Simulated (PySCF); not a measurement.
**Finite-field polarisability of Sb⁻ (antimony, charge -1)**

[Kr] 4d10 5s2 5p4, high-spin 3P determinant. Calculation: PySCF 2.14, in aug-cc-pVTZ-PP with one added diffuse shell each of d, f type with ECP28MDF (6s5p5d3f, 67 functions); a scalar-relativistic core potential. Frozen: 4s2 4p6 4d10. Energy changes in a uniform field (μhartree):

| axis | F (au) | HF | MP2 | CCSD | CCSD(T) |
| --- | --- | --- | --- | --- | --- |
| x | 0.0014 | -105.701 | -115.952 | -113.896 | -117.499 |
| x | 0.0028 | -423.417 | -464.630 | -456.416 | -470.927 |
| y | 0.0011 | -103.682 | -112.601 | -110.646 | -114.514 |
| y | 0.0022 | -416.531 | -450.794 | -443.821 | -459.168 |

By symmetry the remaining axis equals x.

(1) Derive α along x at CCSD(T) from the two fields.

(2) And the mean polarisability at each level?

The polarisability of an anion needs two sets of diffuse s and p functions; this basis lacks them, so these values show the method and not the converged property.

Answers

(1) With ΔE = −αF²/2 − γF⁴/24, α = −(16 ΔE(F) − ΔE(2F))/(6F²) = 119.8 bohr³.

(2) The components xx, yy, zz at CCSD(T) are 119.8, 189.1, 119.8, the third axis being equal by symmetry to one of the two computed. Means: HF 128.9, MP2 140.9, CCSD 138.3, CCSD(T) 142.9 bohr³.
